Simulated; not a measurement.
Program: an electronic-structure code.

The input (input.yaml):

```yaml
accuracy: low
crystal:
  lattice:
    - [7.02, 0.0, 0.0]
    - [-5.265, 9.119248, 0.0]
    - [0.0, 0.0, 5.56335]
  atoms:
    - { symbol: Lu, position: [-0.00181593, 0.00111571, 0.02055911] }
    - { symbol: Lu, position: [0.18330543, 0.23676437, 0.49148357] }
    - { symbol: Lu, position: [-0.00293659, 0.33866242, -0.00209927] }
    - { symbol: Lu, position: [0.16348758, 0.55282678, 0.50428658] }
    - { symbol: Lu, position: [-0.00770904, 0.66357322, 0.00483599] }
    - { symbol: Lu, position: [0.17856315, 0.88118525, 0.49802632] }
    - { symbol: Lu, position: [0.49431393, -0.00367005, 0.00341898] }
    - { symbol: Lu, position: [0.67184969, 0.22252414, 0.48276683] }
    - { symbol: Lu, position: [0.50668321, 0.34151941, -0.00872957] }
    - { symbol: Lu, position: [0.66866103, 0.55309446, 0.4946384] }
    - { symbol: Lu, position: [0.48251333, 0.66145802, 0.00606509] }
    - { symbol: Lu, position: [0.65844244, 0.88349568, 0.50493467] }
    - { symbol: C, position: [0.01005768, 0.00351128, 0.61373861] }
basis:
  ecutwfc: 420.0
kpoints:
  mp_grid: { grid: [2, 1, 2] }
hamiltonian:
  xc: pbe
scf:
  occupations: { method: fermi_dirac, width: 0.1 }
  lower_state_search: "off"
  max_iter: 3
md:
  timestep: 1
  n_steps: 25
  ensemble: nvt_nose_hoover
  temperature: 1260.0
  initial_velocities: maxwell_boltzmann
  seed: 544706
  nose_hoover: { tau: 100.0, chain_length: 3 }
```

Launched with:

```bash
$ dft run input.yaml --threads 2 --pin off --max-ram 5120MiB --backend cpu --events-out ev --progress --plain --runs-dir out
```

Does this input run?

The run did not converge.

```
[...]
Error: did not converge after 3 iterations: onsite_residual = 4.34e-2 (threshold 1.30e-8), under the density mixer `msr1`, which `scf.mixing.algorithm: auto` chose by the deck's other keys (type `scf.mixing.algorithm: msr1` to keep it); raise `scf.max_iter`, which need not help a stalled SCF, or adjust the mixing (`scf.mixing`) or, under a smearing, its width (`scf.occupations.width`, in either direction: another width is another result); this run sums exchange and correlation on more points …
```

Cost: the run behind this (13 atoms in its input, 3 SCF iterations) lasted 3.7 s of wall time on 2 threads of Intel Xeon Platinum 8488C (Sapphire Rapids), with a peak memory of 0.98 GiB. The host was shared with other jobs. The program was a development build.
